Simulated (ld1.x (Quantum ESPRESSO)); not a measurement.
**Pseudopotential generation for Ac: ultrasoft, PBE, scalar-relativistic.**

```json
{
 "Element": "actinium (Ac)",
 "Generator": "ld1.x (Quantum ESPRESSO) 7.5",
 "Type": "ultrasoft",
 "Functional": "PBE",
 "Relativity": "scalar-relativistic",
 "Frozen core": "[Rn]",
 "Valence charge": "3",
 "Reference configuration": "6d2 7s1 7p0",
 "Partial waves": "7s (bound): rcut 2.60, rcutus 3.45 bohr; 7s channel at 0.1 Ry: rcut 2.60, rcutus 3.45 bohr; 7p (bound, empty): rcut 4.35, rcutus 4.60 bohr; 7p channel at 0.45 Ry: rcut 4.35, rcutus 4.60 bohr; 6d (bound): rcut 4.10, rcutus 4.50 bohr; 6d channel at 2.1 Ry: rcut 4.10, rcutus 4.50 bohr; 5f channel at 0.25 Ry: rcut 4.15, rcutus 4.80 bohr",
 "Local potential": "all-electron potential smoothed inside 3.40 bohr (lloc = -2)",
 "Core correction": "Bessel-smoothed model core inside 1.85 bohr",
 "Augmentation charge": "built from norm-conserving waves at rcut, not smoothed further"
}
```

All-electron outer shells of the reference configuration (PBE, scalar-relativistic, ld1.x):

| shell | level (eV) | outermost node (bohr) | outermost maximum (bohr) |
| --- | --- | --- | --- |
| 6s | -39.77 | 0.84 | 1.47 |
| 6p | -19.40 | 0.95 | 1.75 |
| 7s | -3.64 | 1.91 | 3.81 |
| 6d | -1.84 | 1.17 | 2.68 |
| 7p | -1.06 | 2.42 | 5.47 |

Question: Does the generator finish with these settings?

Answer: No. ld1.x (Quantum ESPRESSO) 7.5 stopped with "run_pseudo: Errors in PS-KS equation": the pseudo-atom solver did not find the valence states with the expected number of nodes, which is the usual sign of a ghost state. Before that it printed "Warning: n=1, l=0 expected 0 nodes, found 1".

Time and hardware: the run behind this lasted 0.81 s of wall time on one thread (processor not recorded).
